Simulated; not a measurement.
`[F][Sn]([F])([F])[I]` + `CNC` → `C[N](C)[Sn]([F])([F])[F]` + HI at 600 K and 1 bar (ligand exchange at the Sn–I bond).

Computed with an electronic-structure code on PBE0-D4/def2-TZVP structures; ΔE is electronic, products minus reactants. CCSD(T)/CBS is the MP2 limit (def2-TZVPP, def2-QZVPP) plus CCSD(T) − MP2 in def2-TZVPP, frozen cores. Elements past krypton have def2 core potentials. For I, Sn outer-core shells are correlated without core-valence functions, which leaves a few kJ/mol of doubt a bond. One conformer a species, not always the lowest.

```csv
species,CCSD(T)/CBS energy (Eh),H − E (kJ/mol),S (J/(mol·K))
`[F][Sn]([F])([F])[I]`,-810.98500,68.2,435.6
`CNC`,-135.00321,284.6,333.5
`C[N](C)[Sn]([F])([F])[F]`,-647.91583,312.4,547.0
HI,-298.03592,31.6,227.0
```

H − E and S are ideal-gas, rigid-rotor, harmonic terms from PBE0-D4/def2-TZVP, for one conformer and one mirror image of each species. 1 Eh = 2625.50 kJ/mol, R = 8.31446 J/(mol·K).

Task: By hand: ΔE, ΔH, ΔS and ΔG.

Result: ΔE = (-647.91583) + (-298.03592) − (-810.98500) − (-135.00321) = 0.03646 Eh = 95.7 kJ/mol. Δ(H − E) = 312.4 + 31.6 − 68.2 − 284.6 = -8.8, so ΔH = 86.9 kJ/mol. ΔS = 547.0 + 227.0 − 435.6 − 333.5 = 4.9 J/(mol·K). ΔG = 86.9 − 600 × (4.9)/1000 = 84.0 kJ/mol.

Task: By hand: the equilibrium constant, and the temperature at which ΔG would vanish if ΔH and ΔS stayed fixed.

Result: log₁₀ K = −ΔG/(RT ln 10) = -7.3. ΔG = 0 at ΔH/ΔS = 17735 K, far beyond where these terms or the molecules hold.

The number of gas molecules stays the same, so ΔS is small and ΔH decides. A doubt of 5 kJ/mol in ΔE shifts log₁₀ K by 0.4 here. Other conformers and mirror images would add mixing entropy, several J/(mol·K) or more a flexible species. Modes under 60 cm⁻¹, often nearly free rotors, make the harmonic entropy too high. These are equilibria of isolated gas molecules and say nothing of rates. Largest T1 diagnostic: 0.014 (customary marks: 0.02 for closed shells, 0.045 for open ones).

Wall times of runs on species here (2 to 13 atoms): PBE0-D4/def2-TZVPP single point (4 runs), 0.35 to 10 s each on 2 to 4 threads, plus one NVIDIA H100 GPU for one of the runs; PBE0-D4/def2-TZVP vibrational analysis (4 runs), 3.6 s to 1.9 min each on 2 to 4 threads, plus one NVIDIA H100 GPU for one of the runs. They ran on AMD EPYC 7R13 or Arm Neoverse V1 (where recorded). Some hosts and some GPUs were shared, and the program was a development build.
